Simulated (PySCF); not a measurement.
This PySCF input asks for the NMR shieldings of `O=S(=O)([O-])C[O][GeH3]`, [CH₅GeO₄S]-; the geometry comes from GFN2-xTB.

```python
import basis_set_exchange as bse
import numpy as np
from pyscf import gto, dft
from pyscf.prop import nmr

atoms = """
O    -0.930884   -1.633148   -0.879173
S    -1.292018   -0.291919   -0.465362
O    -0.526744    0.746219   -1.206579
O    -2.718336   -0.020080   -0.454447
C    -0.660040   -0.065318    1.213923
O     0.699132    0.032445    1.110742
Ge    1.491831    0.299143   -0.490548
H    -1.130428    0.843087    1.601905
H    -0.960040   -0.937884    1.798460
H     2.868755    0.053954    0.231499
H     1.482866   -0.762479   -1.547355
H     1.677104    1.735293   -0.939093
"""
names = dict.fromkeys(["O", "S", "C", "Ge", "H"], "pcSseg-1")
basis = {el: gto.basis.parse(bse.get_basis(n, elements=[el], fmt="nwchem")) for el, n in names.items()}
mol = gto.M(atom=atoms, basis=basis, charge=-1, verbose=0)
mf = dft.RKS(mol, xc="PBE0")
mf.grids.level = 2
mf.grids.alignment = dft.numint.BLKSIZE   # the property module wants whole blocks of grid points
mf.conv_tol = 1e-9
mf.kernel()

calc = nmr.RKS(mf)   # GIAO
C = mf.mo_coeff
Co = C[:, mf.mo_occ > 0]
resp = mf.gen_response(singlet=True, hermi=2)
def vind(x):   # induced exchange potential for any number of trial vectors
    d = np.einsum("pi,xij,qj->xpq", C, 2 * x.reshape(-1, C.shape[1], Co.shape[1]), Co, optimize=True)
    return np.einsum("xpq,pi,qj->xij", resp(d - d.transpose(0, 2, 1)), C, Co, optimize=True).ravel()
mo1, _ = nmr.rhf.solve_mo1(calc, with_cphf=vind)
sigma = calc.kernel(mo1)
for i, s in enumerate(sigma):   # ppm
    w = np.linalg.eigvalsh((s + s.T) / 2)
    print("%2d %-2s iso %8.1f  s11 %8.1f  s22 %8.1f  s33 %8.1f" % (i, mol.atom_pure_symbol(i), w.mean(), *w))
```

Problem. Give the expected output.

Solution. 
```
 0 O  iso    126.8  s11     81.4  s22    129.7  s33    169.3
 1 S  iso    183.5  s11     65.0  s22    208.3  s33    277.2
 2 O  iso    114.3  s11     53.9  s22     88.3  s33    200.5
 3 O  iso    131.5  s11     90.2  s22    118.4  s33    185.7
 4 C  iso    104.4  s11     88.1  s22     98.8  s33    126.2
 5 O  iso    317.3  s11    250.0  s22    320.8  s33    381.1
 6 Ge iso   1481.9  s11   1279.0  s22   1436.4  s33   1730.2
 7 H  iso     28.0  s11     23.4  s22     27.3  s33     33.5
 8 H  iso     27.7  s11     24.3  s22     26.7  s33     32.2
 9 H  iso     27.0  s11     19.8  s22     23.1  s33     38.3
10 H  iso     26.4  s11     18.9  s22     23.8  s33     36.5
11 H  iso     26.6  s11     19.2  s22     23.1  s33     37.6
```

These numbers come from an equivalent density-fitted implementation of the same equations, which agrees with the script to about 0.01 ppm for H and up to a few tenths of a ppm for heavy atoms, so last digits may differ.

Relativistic effects, spin–orbit coupling among them, are left out; they matter for Ge and for the light atoms bonded to it.

Size and cost of the density-fitted run: 175 basis functions, 40 s wall time on 1 thread of an Arm Neoverse N1, shared host; peak memory 0.87 GiB.
